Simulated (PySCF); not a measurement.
Group charges in `CCSCCC#N`

Species: C₅H₉NS.
SMILES with atom numbers: `[CH3:1][CH2:2][S:3][CH2:4][CH2:5][C:6]#[N:7]` (hydrogens: H8, H9, H10 on C1; H11, H12 on C2; H13, H14 on C4; H15, H16 on C5)

Geometry (GFN2-xTB, Å), atoms numbered from 1 in this order:
```xyz
16
C5H9NS angstrom
C     -1.8901    0.7786   -0.2548
C     -1.7880   -0.7246   -0.4284
S     -0.2083   -1.2738   -1.1608
C      0.9681   -0.8894    0.1841
C      1.7541    0.3912   -0.1049
C      2.6162    0.7090    1.0044
N      3.2810    0.9471    1.9031
H     -2.8982    1.0427    0.0589
H     -1.6777    1.2828   -1.1951
H     -1.1973    1.1369    0.5042
H     -2.5388   -1.0835   -1.1317
H     -1.9117   -1.2503    0.5193
H      0.4011   -0.8083    1.1107
H      1.6460   -1.7399    0.2560
H      1.0746    1.2313   -0.2721
H      2.3615    0.2591   -1.0043
```

Atomic charges (e) from the PBE0/pcSseg-1 density (PySCF):

| atom | Mulliken | IAO | Hirshfeld | ESP-fitted |
| --- | --- | --- | --- | --- |
| C1 | -0.2728 | -0.4205 | -0.1211 | -0.1139 |
| C2 | -0.3740 | -0.3271 | -0.0653 | -0.1129 |
| S3 | -0.0145 | +0.0556 | -0.0030 | -0.2955 |
| C4 | -0.3563 | -0.3307 | -0.0620 | -0.0620 |
| C5 | -0.1777 | -0.2965 | -0.0482 | +0.0507 |
| C6 | +0.0418 | +0.1383 | +0.0843 | +0.2659 |
| N7 | -0.2420 | -0.2490 | -0.2318 | -0.4549 |
| H8 | +0.1271 | +0.1497 | +0.0474 | +0.0361 |
| H9 | +0.1259 | +0.1491 | +0.0396 | +0.0573 |
| H10 | +0.1231 | +0.1352 | +0.0401 | +0.0776 |
| H11 | +0.1611 | +0.1625 | +0.0504 | +0.1534 |
| H12 | +0.1555 | +0.1466 | +0.0423 | +0.0736 |
| H13 | +0.1657 | +0.1544 | +0.0499 | +0.1087 |
| H14 | +0.1784 | +0.1686 | +0.0502 | +0.0988 |
| H15 | +0.1793 | +0.1795 | +0.0613 | +0.0262 |
| H16 | +0.1794 | +0.1844 | +0.0659 | +0.0907 |

Task: Cut each of the bonds C1–C2, C2–S3, S3–C4, C5–C4 and C6–C5 in turn and sum the charges on the side of the atom named first.

Result: In e; the other side holds the opposite charge:

```json
{"bond cut": "C1–C2", "piece": "CH3", "atoms": "4", "Mulliken": "+0.103", "IAO": "+0.014", "Hirshfeld": "+0.006", "ESP-fitted": "+0.057"}
{"bond cut": "C2–S3", "piece": "C2H5", "atoms": "7", "Mulliken": "+0.046", "IAO": "-0.005", "Hirshfeld": "+0.033", "ESP-fitted": "+0.171"}
{"bond cut": "S3–C4", "piece": "C2H5S", "atoms": "8", "Mulliken": "+0.031", "IAO": "+0.051", "Hirshfeld": "+0.030", "ESP-fitted": "-0.124"}
{"bond cut": "C5–C4", "piece": "C2H2N", "atoms": "5", "Mulliken": "-0.019", "IAO": "-0.043", "Hirshfeld": "-0.069", "ESP-fitted": "-0.021"}
{"bond cut": "C6–C5", "piece": "CN", "atoms": "2", "Mulliken": "-0.200", "IAO": "-0.111", "Hirshfeld": "-0.148", "ESP-fitted": "-0.189"}
```

Extremes among these pieces. Mulliken: lowest CN at C6, highest CH3 at C1; IAO: lowest CN at C6, highest C2H5S at S3; Hirshfeld: lowest CN at C6, highest C2H5 at C2; ESP-fitted: lowest CN at C6, highest C2H5 at C2.

Task: Do the schemes agree better on the pieces than on the single atoms at the cuts?

Result: The spread between schemes averages 0.117 e for the pieces and 0.308 e for the atoms named first; it is smaller for the piece at 5 of the 5 cuts. On average they agree better on the pieces. The sign differs between schemes (beyond ±0.03 e) for C2H5S at S3.

The structure is a single GFN2-xTB conformer in the gas phase; no vibrational or solvent corrections.

The PBE0/pcSseg-1 NMR shielding run behind this (16 atoms in its input) took 11 s on one thread of AMD EPYC 9R45, with a peak memory of 0.77 GiB. The host was shared with other jobs, which can slow a run.
